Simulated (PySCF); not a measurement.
Highest occupied level (eV) of eight molecules of H, C, N, O, S and their like: PBE beside PBE0, computed with PySCF for isolated molecules in the bases named; differences from unrounded values. The eight are the first of their class met in an unordered collection, after screening for sound electronic states; none was chosen by its value. Each molecule has one DFT geometry for both levels.

```tsv
molecule	basis	PBE0
C2H4OSe, SMILES C1OC[Se]1	def2-TZVP	-6.39
C₅H₆O, SMILES C#CCC(C)=O	def2-TZVP	-7.32
2-methylidene-3H-selenophene (C5H6Se), SMILES C1=C[Se]C(=C)C1	def2-TZVP	-5.66
C₅H₆O₂, SMILES O=CCC1=COC1	def2-TZVP	-6.65
N-methylbuta-2,3-dien-1-amine (C₅H₉N), SMILES C=C=CCNC	def2-TZVP	-6.52
C5H6O2, SMILES CC=C1OC=CO1	def2-TZVP	-5.45
C5H7N, SMILES C1N=CC(C)=C1	def2-TZVP	-7.09
C₅H₆Se, SMILES C1([Se]CC1)=C=C	def2-TZVP	-5.93
```

Estimate the PBE values and say how PBE differs from PBE0 over the set. (Estimate from the structure and the level; the computed values follow.)


| molecule | PBE | difference |
|---|---|---|
| C2H4OSe, SMILES C1OC[Se]1 | -5.19 | 1.19 |
| C₅H₆O, SMILES C#CCC(C)=O | -5.84 | 1.48 |
| 2-methylidene-3H-selenophene (C5H6Se), SMILES C1=C[Se]C(=C)C1 | -4.70 | 0.96 |
| C₅H₆O₂, SMILES O=CCC1=COC1 | -5.40 | 1.25 |
| N-methylbuta-2,3-dien-1-amine (C₅H₉N), SMILES C=C=CCNC | -5.10 | 1.42 |
| C5H6O2, SMILES CC=C1OC=CO1 | -4.35 | 1.10 |
| C5H7N, SMILES C1N=CC(C)=C1 | -6.00 | 1.09 |
| C₅H₆Se, SMILES C1([Se]CC1)=C=C | -4.87 | 1.06 |
PBE lies below PBE0 in 0 and above it in 8 of the eight; the mean signed difference is 1.19 and the largest 1.48 eV.
